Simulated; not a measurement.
All-electron atom: Cd3+ in [Ar] 3d10 4s2 4p4 4d9 5d2 (not the ground configuration).

Method: scalar-relativistic Kohn-Sham, PBE, spin-polarised, spherical densities, finite nucleus; open shells are filled with parallel spins first (spin-orbit coupling, left out, can overturn this in heavy ions); Fermi nuclear charge, rms radius 4.6087 fm; computed with a radial shooting solver on a logarithmic mesh with Libxc functionals.

Energy parts (hartree):
| part | energy |
|---|---|
| total | -5585.25120 |
| kinetic | 5811.89579 |
| electron-nucleus | -13411.14368 |
| Hartree | 2166.06774 |
| exchange-correlation | -152.07106 |

Orbitals (lengths in bohr, moments of r in powers of bohr; r(max) is where P^2 peaks):
| orbital | occ. | eigenvalue (hartree) | <r^2> | <r^4> | <r> | r(max) |
|---|---|---|---|---|---|---|
| 1s up | 1 | -977.1412 | 0.001250 | 4.064e-06 | 0.03040 | 0.01968 |
| 1s down | 1 | -977.1217 | 0.001250 | 4.064e-06 | 0.03040 | 0.01968 |
| 2s up | 1 | -147.0095 | 0.02043 | 0.0007172 | 0.1316 | 0.1112 |
| 2s down | 1 | -146.9858 | 0.02043 | 0.0007170 | 0.1316 | 0.1112 |
| 2p up | 3 | -132.1607 | 0.01610 | 0.0005145 | 0.1148 | 0.08897 |
| 2p down | 3 | -132.1329 | 0.01610 | 0.0005145 | 0.1148 | 0.08897 |
| 3s up | 1 | -29.23393 | 0.1467 | 0.03293 | 0.3582 | 0.3238 |
| 3s down | 1 | -29.20874 | 0.1466 | 0.03285 | 0.3581 | 0.3238 |
| 3p up | 3 | -24.36072 | 0.1479 | 0.03508 | 0.3569 | 0.3170 |
| 3p down | 3 | -24.33198 | 0.1477 | 0.03495 | 0.3568 | 0.3171 |
| 3d up | 5 | -16.73111 | 0.1331 | 0.03296 | 0.3344 | 0.2657 |
| 3d down | 5 | -16.69793 | 0.1328 | 0.03276 | 0.3342 | 0.2658 |
| 4s up | 1 | -6.04130 | 0.8388 | 1.036 | 0.8621 | 0.7897 |
| 4s down | 1 | -5.90693 | 0.8429 | 1.049 | 0.8638 | 0.7896 |
| 4p up | 3 | -4.56923 | 0.9791 | 1.457 | 0.9276 | 0.8349 |
| 4p down | 1 | -4.43970 | 0.9882 | 1.490 | 0.9315 | 0.8357 |
| 4d up | 5 | -2.39762 | 1.416 | 3.381 | 1.102 | 0.9345 |
| 4d down | 4 | -2.28518 | 1.452 | 3.568 | 1.115 | 0.9399 |
| 5d up | 2 | -0.72964 | 11.36 | 186.4 | 3.186 | 2.925 |

The highest occupied level is 5d up at -19.855 eV. Spin moment in Bohr magnetons: 5. The electron density at the nucleus is 1.637e+05 e/bohr^3 (large components only).

Run time: the calculation behind this took 0.19 s on one thread (processor not recorded).
